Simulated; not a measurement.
The gradient vanishes at this geometry of C2H11NSi2 (point group C1).

```xyz
16

C     -1.7104     1.3269     0.7593
C     -0.4835     0.8519    -0.0214
N     -0.8422     0.6895    -1.4462
Si     0.2651    -0.7472     0.7462
Si     2.2424    -1.3949    -0.3521
H     -2.5030     0.5614     0.7599
H     -1.4599     1.5466     1.8069
H     -2.1230     2.2364     0.2960
H      0.2838     1.6436     0.0270
H     -1.5273    -0.0649    -1.5506
H     -0.0272     0.4169    -2.0012
H     -0.7557    -1.8387     0.5845
H      0.5607    -0.6169     2.2156
H      2.0370    -1.4520    -1.8372
H      3.3420    -0.4124    -0.0855
H      2.7012    -2.7465     0.0991
```
Charge 0, spin multiplicity 1.

**Question.** A frequency calculation with PBE/def2-TZVP, restricted follows. What does it show?

**Answer.** Minimum. Harmonic wavenumbers (cm⁻¹): 59, 82, 94, 212, 229, 237, 277, 348, 392, 411, 490, 531, 614, 705, 729, 831, 843, 888, 891, 907, 911, 963, 1004, 1084, 1176, 1228, 1331, 1352, 1432, 1446, 1601, 2111, 2125, 2140, 2154, 2163, 2954, 2958, 3022, 3044, 3380, 3464.
